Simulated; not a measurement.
Program: an electronic-structure code.

Input:

```yaml
crystal:
  periodic: [false, false, false]
  atoms:
    - { symbol: S, position_ang: [-1.029104, -1.41733, -0.077681] }
    - { symbol: Si, position_ang: [0.442991, 0.097941, 0.262389] }
    - { symbol: I, position_ang: [-0.505414, 2.378296, 0.27741] }
    - { symbol: H, position_ang: [-1.349032, -1.046193, -1.32112] }
    - { symbol: H, position_ang: [1.479636, 0.094402, -0.781402] }
    - { symbol: H, position_ang: [1.002923, -0.171117, 1.594303] }
basis:
  gaussian: { orbitals: def2-SVP }
hamiltonian:
  xc: hf
neb:
  order_check: false
  images: 5
  f_tol: 0.05
  max_iterations: 8
  max_displacement: 0.5
  optimiser: lbfgs
  final_atoms:
    - { symbol: S, position_ang: [-1.029104, -1.41733, -0.077681] }
    - { symbol: Si, position_ang: [0.442991, 0.097941, 0.262389] }
    - { symbol: I, position_ang: [-0.505414, 2.378296, 0.27741] }
    - { symbol: H, position_ang: [-1.349032, -1.046193, -1.32112] }
    - { symbol: H, position_ang: [1.479636, 0.094402, -0.781402] }
    - { symbol: H, position_ang: [1.002923, -0.171117, 1.594303] }
  initial_path: idpp
```

Launched with:

```bash
$ dft run input.yaml --threads 1 --pin off --max-ram 2048MiB --backend cpu --events-out ev --progress --plain --runs-dir out
```

What does the program answer?

The program refused the input.

```
Error: invalid value for `neb.final_atoms`: is identical to crystal.atoms — the two endpoints must differ for a path to exist
```

Run time: the run behind this (6 atoms in its input) lasted 0.03 s of wall time on one thread of Arm Neoverse V1. The host was shared, and the program was a development build.
